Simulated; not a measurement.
The numbers below are computed, except where a source is named.
Task: Isoelectronic series with 66 electrons, all held in the configuration [Xe] 4f10 6s2, which need not be the ground one along the series. Level of theory: scalar-relativistic Kohn-Sham, r2SCAN, spin-unpolarised, spherical densities, finite nucleus; meta-GGA in the generalised Kohn-Sham scheme; Fermi nuclear charge, rms radius of each element as measured or else 0.836 A^(1/3) + 0.57 fm (a radial shooting solver on a logarithmic mesh with Libxc functionals). Total energies (hartree) and orbital eigenvalues (hartree):

ion,E (hartree),4f,6s
Dy,-12157.4043,-0.11029,-0.14065
W8+,-16117.1856,-7.45905,-3.46359
Pb16+,-20766.1746,-19.75744,-9.22487
Th24+,-26159.7548,-36.33178,-17.25019
Cf32+,-32377.9713,-57.00950,-27.61325
Fl48+,-47778.7800,-110.4018,-56.17298

Estimate the row of Sg40+.

Result: E (hartree) -39530.9877; 4f -81.71422; 6s -40.49198.

Timing: 7 timed runs behind this took 0.09 to 0.1 s of wall time each (median 0.1 s), on one thread (processor not recorded).
